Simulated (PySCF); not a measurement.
# `[Si@H]1(P)OC[C@H](CC)O1`, C₄H₁₁O₂PSi

Geometry:
```
atom   x (Å)   y (Å)   z (Å)
  C1  -2.336  -0.462  -1.165
  C2  -1.692   0.007   0.133
  C3  -0.436   0.836  -0.130
  C4   0.254   1.249   1.188
  O5   1.304   0.361   1.436
 Si6   1.593  -0.596   0.138
  P7   3.627  -0.298  -0.706
  O8   0.500   0.091  -0.862
  H9  -1.613  -1.015  -1.757
 H10  -3.188  -1.105  -0.957
 H11  -2.678   0.391  -1.747
 H12  -2.398   0.615   0.704
 H13  -1.407  -0.854   0.739
 H14  -0.689   1.717  -0.730
 H15  -0.445   1.208   2.027
 H16   0.664   2.260   1.114
 H17   1.191  -1.958   0.507
 H18   4.233  -1.110   0.233
 H19   3.506  -1.327  -1.620
```

Theory: PySCF, TDDFT B3LYP/def2-SVPD circular dichroism and optical rotation, one conformer, gas phase. Geometry: GFN2-xTB.

The molecule is flexible and this is one conformer; a measurement averages over conformers. States above about 7.2 eV (minus the energy of the highest occupied orbital) lie near or above the ionisation threshold and depend on the basis.

(1) Draw the ECD and absorption spectra from the lowest 12 states, each a Gaussian of half-width 0.3 eV at 1/e height.

Results:

(1) 
| E (eV) | λ (nm) | Δε (L mol⁻¹ cm⁻¹) | ε (L mol⁻¹ cm⁻¹) |
| --- | --- | --- | --- |
| 5.62 | 221 | -0.09 | 6.03 |
| 5.72 | 217 | -0.26 | 16.8 |
| 5.82 | 213 | -0.56 | 38.7 |
| 5.92 | 209 | -1.01 | 77.4 |
| 6.02 | 206 | -1.49 | 145 |
| 6.12 | 203 | -1.92 | 273 |
| 6.22 | 199 | -2.28 | 525 |
| 6.32 | 196 | -2.62 | 994 |
| 6.42 | 193 | -2.82 | 1830 |
| 6.52 | 190 | -2.53 | 3340 |
| 6.62 | 187 | -1.48 | 5970 |
| 6.72 | 185 | +0.21 | 9900 |
| 6.82 | 182 | +2.07 | 14400 |
| 6.92 | 179 | +3.35 | 17800 |
| 7.02 | 177 | +3.10 | 18800 |
| 7.12 | 174 | +0.61 | 17200 |
| 7.22 | 172 | -3.95 | 14500 |
| 7.32 | 169 | -9.72 | 11800 |
| 7.42 | 167 | -15.84 | 9380 |
| 7.52 | 165 | -21.35 | 7190 |

Δε uses R in velocity form, ε uses f in length form. Only the states computed contribute, so the short-wavelength end is incomplete.

Time and hardware: the PySCF run behind this (19 atoms in its input) took 2.6 min (wall time) on one thread of Arm Neoverse V1, with a peak memory of 1.1 GiB. The host was shared with other jobs.
